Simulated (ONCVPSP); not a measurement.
## U: one change to an ONCV potential, before and after

| Property | Result |
| --- | --- |
| Element | U |
| Generator | ONCVPSP 4.0.1 |
| Type | optimised norm-conserving Vanderbilt (ONCV) |
| Functional | PBE |
| Relativity | scalar-relativistic |
| Frozen core | [Xe] 4f14 5d10 |
| Valence charge | 14 |
| Reference configuration | 5f3 6s2 6p6 6d1 7s1 (charge +1) |
| Partial waves | 6s+7s: rc 2.05 bohr, ncon 4, nbas 7, qcut 5.1 1/bohr, 2 projectors; 6p: rc 2.50 bohr, ncon 4, nbas 8, qcut 6.9 1/bohr, 2 projectors, debl 3.1 Ha; 6d: rc 4.00 bohr, ncon 4, nbas 9, qcut 3.4 1/bohr, 2 projectors, debl 2.2 Ha; 5f: rc 2.00 bohr, ncon 3, nbas 7, qcut 7.9 1/bohr, 1 projector |
| Local potential | polynomial inside 1.60 bohr (lpopt 3, dvloc0 4 Ha) |
| Core correction | Teter function, fcfact 3.75, rcfact 1.6 |

All-electron outer shells of the reference configuration (PBE, scalar-relativistic, ld1.x):

```
shell  level (eV)  outermost node (bohr)  outermost maximum (bohr)
   5d     -105.03                   0.43                      0.80
   6s      -53.94                   0.78                      1.35
   6p      -29.31                   0.89                      1.61
   5f       -9.38                   0.44                      1.05
   7s       -9.29                   1.74                      3.33
   6d       -7.87                   1.07                      2.35
```

Change: p: rc 3.02. In the p channel the program set the typed energies aside and used -1.077, 0.050 Ha.

Cutoffs: the cutoffs (Ha) at which the residual kinetic energy of the hardest occupied pseudo-wave falls to 1 and 0.1 mHa per electron; they do not see the model core or the augmentation charge, which bear on the density cutoff. Errors are all-electron minus pseudo energies relative to the spin-unpolarised reference configuration.

Task: How do hardness, ghosts and transferability respond?

Result: The potential gets neither clearly harder nor softer (26 Ha and 29 Ha → 26 Ha and 29 Ha); the f channel sets the loose cutoff, while the largest relative change is in p, which becomes softer; of the 4 tests that both files solve, the error grows in 0 and shrinks in 1 by more than 15 % and 0.3 meV (median size 8.1 → 7.6 meV); neither file shows a bound ghost.

```csv
quantity,base,changed
"cutoff, loose",26 Ha,26 Ha
"cutoff, tight",29 Ha,29 Ha
loose cutoff by channel,"s 11 Ha, p 12 Ha, d 4.0 Ha, f 26 Ha","s 11 Ha, p 8.9 Ha, d 4.0 Ha, f 26 Ha"
bound ghosts,none,none
GHOST(+) flags under 300 eV,"d at 16.6 eV, s at 159.0 eV","d at 16.6 eV, s at 159.0 eV"
"error for 5f3 6s2 6p6 6d1 7s2, meV [ΔE -6.71 eV]",+1.9,+1.9
"error for 5f3 6s2 6p6 6d1 7s0, meV [ΔE 12.05 eV]",-13,-13
"error for 5f3 6s2 6p6 6d0 7s0, meV [ΔE 30.19 eV]",-18,-17
"error for 5f3 6s2 6p6 6d1 7s1 7p1, meV [ΔE -3.52 eV]",+2.9,+2.1
s: phases at 2.08 bohr within 0.05 rad from the reference energy up to (Ha; the scan ends near 5),to the end of the scan,to the end of the scan
d: phases at 4.07 bohr within 0.05 rad from the reference energy up to (Ha; the scan ends near 5),0.2,0.2
f: phases at 2.03 bohr within 0.05 rad from the reference energy up to (Ha; the scan ends near 5),0.8,0.8
"rms error of d²Exc/dni dnj with the model core, mHa",1.72,1.76
```

The phases are scanned on a grid, which can step over a narrow ghost, so a range of agreement may be shorter than given.

Of two timed runs behind this, the shorter needed 11 s of wall time and the longer 12 s, on one thread (processor not recorded).
